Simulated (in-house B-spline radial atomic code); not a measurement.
Radial electron density of Pa4+, [Rn] 5f1. Method: Dirac-Hartree-Fock, average of configuration, Fermi nucleus of rms radius 5.69952 fm. Calculated with an all-electron radial atomic-structure program (B-spline basis).

Columns: r (bohr), 4πr²n(r) (electrons per bohr), bar.

```
 0.00034    4.679 #
0.000424    6.489 ##
0.000527    8.894 ##
0.000656    12.13 ###
0.000816    16.41 ####
 0.00102    22.15 ######
 0.00126    29.16 #######
 0.00157    38.36 ##########
 0.00196    49.85 ############
 0.00244    63.44 ################
 0.00303    78.81 ####################
 0.00377    95.57 ########################
 0.00469    112.2 ############################
 0.00584    126.8 ################################
 0.00727    136.8 ##################################
 0.00905    140.3 ###################################
  0.0113    136.7 ##################################
   0.014    129.2 ################################
  0.0174    123.3 ###############################
  0.0217    126.5 ################################
   0.027      142 ####################################
  0.0336    163.5 #########################################
  0.0418    175.7 ############################################
   0.052    167.4 ##########################################
  0.0647    147.7 #####################################
  0.0806    142.5 ####################################
     0.1    159.9 ########################################
   0.125    169.3 ##########################################
   0.155    142.1 ####################################
   0.193    107.4 ###########################
    0.24    108.9 ###########################
   0.299    122.1 ###############################
   0.372    100.1 #########################
   0.463     60.3 ###############
   0.577    41.03 ##########
   0.717    35.84 #########
   0.893    26.29 #######
    1.11    16.12 ####
    1.38    10.85 ###
    1.72    7.434 ##
    2.14    3.835 #
    2.66    1.267 
    3.32   0.2341 
    4.13  0.02289 
    5.13 0.001043 
    6.39 1.799e-05
```

On this grid the curve has 4 maxima, near 0.00905, 0.0418, 0.125, 0.299 bohr.

The 6p1/2 radial function P(r) = rR(r), positive near the nucleus, with its small component Q(r) (sign convention: Q ≈ (P' + κP/r)/2c):

```tsv
r (bohr)	P	Q
0.00022	0.002414	0.006841
0.00034	0.003704	0.009495
0.000527	0.005533	0.01308
0.000816	0.008226	0.01783
0.00126	0.01232	0.02396
0.00196	0.01894	0.03176
0.00303	0.02953	0.04077
0.00469	0.0468	0.05008
0.00727	0.07408	0.05718
0.0113	0.1133	0.0574
0.0174	0.1556	0.04498
0.027	0.1712	0.01652
0.0418	0.09759	-0.01827
0.0647	-0.09524	-0.03306
0.1	-0.2403	-0.008823
0.155	-0.01687	0.02193
0.24	0.3352	0.008431
0.372	-0.01653	-0.01582
0.577	-0.5124	-0.002998
0.893	0.1421	0.01048
1.38	0.9156	0.00391
2.14	0.6345	-0.001254
3.32	0.1332	-0.0005989
5.13	0.006208	-3.66e-05
```

A run of the calculation behind this took 1.8 s (wall time) on one thread (processor not recorded).
